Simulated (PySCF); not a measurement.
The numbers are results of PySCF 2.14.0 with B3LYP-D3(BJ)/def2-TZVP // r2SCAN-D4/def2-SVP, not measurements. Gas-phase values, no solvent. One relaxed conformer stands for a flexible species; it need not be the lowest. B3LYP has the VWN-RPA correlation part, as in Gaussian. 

Reference species: [Ag(CO)(H)] (neutral, multiplicity 1).

```json
{
 "LUMO": "-2.64 eV",
 "coordination_number": "2",
 "charge on the central atom (Mulliken)": "-0.01 e",
 "mean_distance_from_the_central_atom_to_its_bonded_neighbours": "1.833 Å"
}
```

Changed species: [Ag(CNH)(OH)] (L = CNH, X = OH; the reference has L = CO, X = H).

Problem. What does the change do to the LUMO, coordination number, charge on the central atom (Mulliken) and mean distance from the central atom to its bonded neighbours?

Solution. the LUMO rises by 1.05 eV, to -1.59 eV; the coordination number stays essentially unchanged; the charge on the central atom (Mulliken) goes up by 0.26 e, to 0.25 e; the mean distance from the central atom to its bonded neighbours goes up by 0.121 Å, to 1.954 Å.
